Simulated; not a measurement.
Final energies of TiF4 in kcal/mol relative to the state "singlet", each level at its own relaxed geometry (unnamed code in def2-TZVP; open shells unrestricted; singlets unrestricted at PBE, unrestricted at r2SCAN, unrestricted at B3LYP (VWN5), unrestricted at PBE0). Multiplicity 5 is not shown (unconverged, doubtful, dissociated or too high). An optimiser finds the nearest stationary point, so a lower structure may exist.

The multiplicity alone is fixed; the levels may sit in different spatial states of the open shells.

The structure taken as zero, at PBE0/def2-TZVP:

```xyz
5

Ti     0.0000     0.0000     0.0000
F      1.1191     0.8285    -1.0430
F      0.8720    -1.0949     1.0331
F     -1.1380    -0.8950    -0.9647
F     -0.8531     1.1615     0.9745
```
Charge 0, spin multiplicity 1.

```csv
state,ends at PBE0 as,PBE,r2SCAN,B3LYP (VWN5),PBE0
triplet,"bonds of the start, four-coordinate with largest angles of 122° and 115° (C2v)",118.2,116.7,111.3,___
singlet,"bonds of the start, tetrahedral (Td)",0.0,0.0,0.0,0.0
```

### Question
Estimate the withheld PBE0 energies.

### Answer

- triplet, PBE0: 112.2
